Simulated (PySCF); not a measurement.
Here is a job for PySCF.
```python
from pyscf import gto, scf, dft, solvent

mol = gto.M(
    atom='''
B     0.258629   -1.223619    0.127330
H     0.884912   -1.160325    1.139603
H     0.757109   -1.750045   -0.810704
F    -1.039604   -1.599601    0.329232
C     1.316584    1.000845   -0.669236
O     0.073873    0.390041   -0.386002
C    -0.705875    1.144395    0.527579
H     1.931717    1.090500    0.231799
H     1.830485    0.369050   -1.390264
H     1.145499    1.991623   -1.098420
H    -0.942488    2.116555    0.087864
H    -0.178892    1.283551    1.476588
H    -1.620296    0.581817    0.701760
''',
    basis='6-31g',
    charge=0,
    spin=0,
    verbose=4,
)

mf = dft.RKS(mol)
mf.xc = 'pbe'
mf = mf.PCM()
mf.with_solvent.method = 'IEF-PCM'
mf.with_solvent.eps = 4.7113
mf.with_solvent.r_probe = 0.5
mf.kernel()
```

Question: Give the number of basis functions at the level PBE/6-31G, IEF-PCM(chloroform) (PySCF).

Answer: 61

Question: Estimate the total energy that PBE/6-31G, IEF-PCM(chloroform) returns for this input.

Answer: -280.5505 Eh

Question: Predict the nuclear repulsion energy from PBE/6-31G, IEF-PCM(chloroform).

Answer: 192.7235 Eh

Question: Give the dipole moment at the level PBE/6-31G, IEF-PCM(chloroform).

Answer: 5.55 D

Question: Roughly what does it cost on one core?

Answer: very roughly 23 core-seconds.
